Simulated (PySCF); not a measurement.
Isomers of C7H10S, one GFN2-xTB conformer each. Single-point energies are computed at PBE0/pcSseg-1 (PySCF, gas phase, no added dispersion term), electronic only.

Task: Rank them by PBE0/pcSseg-1 energy, lowest first (kcal/mol).
A. `[CH2:1]=[CH:2][CH2:3][C:4](=[CH2:5])[C:6]([CH3:7])=[S:8]` with C1–C2–C3–C4 129°, C2–C3–C4–C5 104°, C3–C4–C6–C7 -10°
B. `[CH2:1]=[CH:2][C@H:3]1[CH:4]=[CH:5][S:6][CH2:7][CH2:8]1` with C1–C2–C3–C4 -10°, C2–C3–C4–C5 103°, C4–C5–S6–C7 -8°, C5–S6–C7–C8 40°, S6–C7–C8–C3 -68°

Result: B (0.0), A (17.9).

As drawn, the higher has a C=S bond, which the lower lacks. GFN2-xTB itself gives, in the same order: 0.0, 17.2. Both levels put the same isomer lowest.

Task: Which frontier levels, dipoles and rotational constants go with these structures?

Result: 
```tsv
SMILES	HOMO (eV, PBE0/pcSseg-1)	LUMO (eV)	dipole (D)	A, B, C (MHz)
C=C[C@H]1C=CSCC1	-6.03	0.18	1.59	2844, 1401, 1256
C=CCC(=C)C(C)=S	-6.21	-2.53	3.03	2839, 1106, 889.6
```

Of two timed runs behind this (PBE0/pcSseg-1 NMR shielding; inputs of 18 atoms), the shorter took 31 s of wall time and the longer 42 s, on one thread of Arm Neoverse V1 or Arm Neoverse V2. The hosts were shared with other jobs.
